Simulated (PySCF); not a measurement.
Isomers of C6H8O, mass 96.058 u with the commonest isotopes. The calculation used PBE0/def2-SVPD in PySCF (dipole) on a GFN2-xTB geometry, gas phase. One conformer each, none proved a minimum here; rigid rotors.

**Question.** Order these by radius of gyration √(Σ m r²/M), largest first.
A. `[CH3:1][CH2:2][c:3]1[cH:4][cH:5][cH:6][o:7]1` with C1–C2–C3–C4 -95° (2-ethylfuran)
B. `[CH2:1]=[C:2]1[CH:3]=[C:4]1[O:5][CH2:6][CH3:7]` with C3–C4–O5–C6 177°, C4–O5–C6–C7 159°
C. `[CH2:1]=[C:2]([C:3]#[C:4][CH3:5])[CH2:6][OH:7]` with C1–C2–C6–O7 -12°, C2–C6–O7–H -57°
D. `CC1=CC(=O)CC1` (3-methyl-2-cyclopenten-1-one)
E. `[CH2:1]=[CH:2]/[CH:3]=[C:4](\[CH3:5])[CH:6]=[O:7]` with C1–C2–C3–C4 180°, C3–C4–C6–O7 0°
F. `[OH:1][C@@:2]12[C@H:3]3[CH2:4][C@@H:5]1[C@@H:6]2[CH2:7]3` with H–O1–C2–C3 76°

**Answer.** C (2.269 Å), E (2.087 Å), B (2.065 Å), D (1.847 Å), A (1.817 Å), F (1.560 Å).

**Question.** Order these by dipole moment, smallest first.
A. `[CH2:1]=[C:2]1[CH:3]=[C:4]1[O:5][CH2:6][CH3:7]` with C3–C4–O5–C6 177°, C4–O5–C6–C7 159°
B. `[CH2:1]=[CH:2]/[CH:3]=[C:4](\[CH3:5])[CH:6]=[O:7]` with C1–C2–C3–C4 180°, C3–C4–C6–O7 0°
C. 3-methyl-2-cyclopenten-1-one (`CC1=CC(=O)CC1`)
D. `[CH3:1][CH2:2][c:3]1[cH:4][cH:5][cH:6][o:7]1` with C1–C2–C3–C4 -95°
E. `[OH:1][C@@:2]12[C@H:3]3[CH2:4][C@@H:5]1[C@@H:6]2[CH2:7]3` with H–O1–C2–C3 76°

**Answer.** D (0.63 D), E (1.36 D), A (2.14 D), B (3.44 D), C (4.64 D).

**Question.** Order these by rotational constant C, largest first.
A. `[CH3:1][CH2:2][c:3]1[cH:4][cH:5][cH:6][o:7]1` with C1–C2–C3–C4 -95° (2-ethylfuran)
B. `[CH2:1]=[C:2]([C:3]#[C:4][CH3:5])[CH2:6][OH:7]` with C1–C2–C6–O7 -12°, C2–C6–O7–H -57°
C. `[OH:1][C@@:2]12[C@H:3]3[CH2:4][C@@H:5]1[C@@H:6]2[CH2:7]3` with H–O1–C2–C3 76°
D. `[CH2:1]=[CH:2]/[CH:3]=[C:4](\[CH3:5])[CH:6]=[O:7]` with C1–C2–C3–C4 180°, C3–C4–C6–O7 0°
E. `[CH2:1]=[C:2]1[CH:3]=[C:4]1[O:5][CH2:6][CH3:7]` with C3–C4–O5–C6 177°, C4–O5–C6–C7 159°
F. `CC1=CC(=O)CC1` (3-methyl-2-cyclopenten-1-one)

**Answer.** C (2687 MHz), A (1691 MHz), F (1564 MHz), E (1249 MHz), D (1213 MHz), B (1032 MHz).

```json
{"SMILES": "C=C/C=C(\\C)C=O", "point group": "–", "Ia (u·Å²)": "113.33", "Ib (u·Å²)": "306.54", "Ic (u·Å²)": "416.73", "κ": "-0.73", "μa (D)": "2.17", "μb (D)": "2.66", "μc (D)": "0.04"}
{"SMILES": "C=C1C=C1OCC", "point group": "C1", "Ia (u·Å²)": "80.90", "Ib (u·Å²)": "333.77", "Ic (u·Å²)": "404.65", "κ": "-0.89", "μa (D)": "2.13", "μb (D)": "0.17", "μc (D)": "0.13"}
{"SMILES": "CCc1ccco1", "point group": "C1", "Ia (u·Å²)": "75.41", "Ib (u·Å²)": "260.27", "Ic (u·Å²)": "298.90", "κ": "-0.90", "μa (D)": "0.34", "μb (D)": "0.53", "μc (D)": "0.01"}
{"SMILES": "O[C@@]12[C@H]3C[C@@H]1[C@@H]2C3", "point group": "–", "Ia (u·Å²)": "111.12", "Ib (u·Å²)": "168.50", "Ic (u·Å²)": "188.06", "κ": "-0.66", "μa (D)": "0.38", "μb (D)": "1.28", "μc (D)": "0.28"}
{"SMILES": "C=C(C#CC)CO", "point group": "C1", "Ia (u·Å²)": "71.07", "Ib (u·Å²)": "427.90", "Ic (u·Å²)": "489.68", "κ": "-0.95", "μa (D)": "1.92", "μb (D)": "0.14", "μc (D)": "0.96"}
{"SMILES": "CC1=CC(=O)CC1", "point group": "Cs", "Ia (u·Å²)": "85.67", "Ib (u·Å²)": "246.83", "Ic (u·Å²)": "323.16", "κ": "-0.78", "μa (D)": "4.38", "μb (D)": "1.53", "μc (D)": "0.00"}
```

Cost: 6 timed runs behind this (TDDFT PBE0/def2-SVPD; inputs of 15 atoms) needed 21 to 52 s of wall time each (median 29 s), on one thread of various Arm Neoverse and Intel Xeon processors (where recorded). Some hosts were shared, so the times are rough.
